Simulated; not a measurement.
Species: the argon ion Ar13+. Configuration: 1s1 2s2 2p(1/2: 2, 3/2: 0) (not the ground configuration).

Method: Dirac Kohn-Sham, BLYP, spin-unpolarised, spherical densities, finite nucleus; Fermi nuclear charge, rms radius 3.4274 fm; computed with a radial shooting solver on a logarithmic mesh with Libxc functionals.

Energy parts (hartree):
part                      energy
total                 -294.02487
kinetic                296.61301
electron-nucleus      -620.78763
Hartree                 42.24799
exchange-correlation   -12.09823

Orbitals (lengths in bohr, moments of r in powers of bohr):
| orbital | occ. | eigenvalue (hartree) | <r> | small-component weight |
|---|---|---|---|---|
| 1s1/2 | 1 | -142.7682 | 0.08387 | 4.26e-03 |
| 2s1/2 | 2 | -28.77657 | 0.3605 | 8.94e-04 |
| 2p1/2 | 2 | -27.40685 | 0.3087 | 8.87e-04 |
| 2p3/2 | 0 | -27.27542 | 0.3105 | 8.82e-04 |

The highest occupied level is 2p1/2 at -745.78 eV. Summed over all electrons, <r^2> = 0.5455 bohr^2, which gives a Langevin (diamagnetic) susceptibility term of -0.432 x 10^-6 cm^3/mol. The electron density at the nucleus is 2502 e/bohr^3.

The run behind this took 0.05 s (wall time) on one thread (processor not recorded).
